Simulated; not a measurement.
Valence configurations of the dubnium ion Db+ (all share [Rn]). Calculated with a radial shooting solver on a logarithmic mesh with Libxc functionals: scalar-relativistic Kohn-Sham, r2SCAN, spin-unpolarised, spherical densities, finite nucleus; meta-GGA in the generalised Kohn-Sham scheme; Fermi nuclear charge, rms radius 5.96 fm (estimated from 0.836 A^(1/3) + 0.57 fm). Energies are relative to 5f14 6d2 7s2; eigenvalues in eV.

valence               E (eV)    e(5f)    e(6d)   e(7p)    e(7s)
5f14 6d2 7s2           0.000  -32.934  -10.609       -  -13.528
5f14 6d2.5 7s1.5       1.467  -32.128  -10.145       -  -13.106
5f14 6d3 7s1           2.950  -31.352   -9.688       -  -12.676
5f14 6d1 7s2 7p1       4.758  -36.623  -13.064  -7.781  -15.327
5f14 6d4               5.969  -29.911   -8.822       -        -
5f13.5 6d2.5 7s2      11.733  -35.755  -11.289       -  -13.850
5f13 6d3 7s2          24.542  -38.572  -11.951       -  -14.146
5f13 6d2 7s2 7p1      30.526  -42.376  -14.535  -7.971  -16.011
5f13 6d3.5 7s0.5 7p1  32.962  -39.611  -12.911  -7.374  -14.670
5f13 6d4 7p1          33.858  -38.735  -12.383  -7.177        -

NIST lists [Rn] 5f14 6d2 7s2 as the ground configuration; this level of theory agrees among the configurations tried. The energies are those of spherical spin-averaged densities, not of single terms.

Cost: 10 timed runs behind this needed 0.17 to 0.21 s of wall time each (median 0.19 s), on one thread (processor not recorded).
